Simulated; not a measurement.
The hassium ion Hs4+, configuration [Xe] 4f14 5d10 5f14 6s1 6p6 6d4 6f1 (not the ground configuration).

All-electron calculation, scalar-relativistic Kohn-Sham, SCAN, spin-polarised, spherical densities, finite nucleus; open shells are filled with parallel spins first (spin-orbit coupling, left out, can overturn this in heavy ions); meta-GGA in the generalised Kohn-Sham scheme; Fermi nuclear charge, rms radius 5.97 fm (estimated from 0.836 A^(1/3) + 0.57 fm). Program: a radial shooting solver on a logarithmic mesh with Libxc functionals.

Energy parts (eV):
part                       energy
total                 -1157116.70
kinetic                1486225.75
electron-nucleus      -3037837.29
Hartree                 411792.09
exchange-correlation    -17297.25

Orbitals (lengths in bohr, moments of r in powers of bohr):
orbital  occ.  eigenvalue (eV)       <r^4>      <r^2>      <r>
1s up       1        -174348.7   7.846e-08  0.0001598  0.01051
1s down     1        -174348.5   7.846e-08  0.0001598  0.01051
2s up       1        -34949.56   9.783e-06   0.002332  0.04406
2s down     1        -34949.34   9.783e-06   0.002332  0.04406
2p up       3        -26934.85  0.00001108   0.002340  0.04358
2p down     3        -26934.62  0.00001108   0.002340  0.04358
3s up       1        -9322.991   0.0003460    0.01509   0.1146
3s down     1        -9322.886   0.0003459    0.01509   0.1146
3p up       3        -7167.034   0.0004872    0.01763   0.1231
3p down     3        -7166.914   0.0004872    0.01763   0.1231
3d up       5        -5749.711   0.0003900    0.01499   0.1133
3d down     5        -5749.508   0.0003900    0.01499   0.1133
4s up       1        -2650.128    0.006516    0.06766   0.2448
4s down     1        -2649.854    0.006516    0.06766   0.2448
4p up       3        -1950.136     0.01015    0.08378   0.2717
4p down     3        -1949.905     0.01015    0.08378   0.2716
4d up       5        -1407.774     0.01240    0.09049   0.2807
4d down     5        -1407.456     0.01240    0.09048   0.2807
4f up       7        -890.0764     0.01166    0.08295   0.2680
4f down     7        -889.7189     0.01165    0.08293   0.2680
5s up       1        -697.7623     0.09829     0.2664   0.4883
5s down     1        -697.3453     0.09861     0.2668   0.4886
5p up       3        -468.6476      0.1732     0.3508   0.5594
5p down     3        -468.5048      0.1737     0.3513   0.5598
5d up       5        -274.4314      0.3074     0.4567   0.6350
5d down     5        -274.1945      0.3066     0.4564   0.6348
5f up       7         -96.2325      0.9365     0.7365   0.7933
5f down     7         -95.1982      0.8914     0.7229   0.7869
6s up       1        -156.7334       1.913      1.167    1.024
6p up       3         -98.6460       4.513      1.777    1.263
6p down     3         -95.6278       4.303      1.737    1.248
6d up       4         -51.4240       15.03      3.168    1.678
6f up       1         -20.4905       170.5      10.51    3.045

The highest occupied level is 6f up at -20.491 eV. The spin density at the nucleus is 9075 e/bohr^3 (1s 26, 2s 8, 3s 20, 4s 32, 5s 65, 6s 8925). The electron density at the nucleus is 2.818e+07 e/bohr^3 (large components only). Spin moment in Bohr magnetons: 6.

Empty levels of this run are not shown, since the potential may be unsettled where no density lies.

Timing: the calculation behind this needed 0.42 s (wall time) on one thread (processor not recorded).
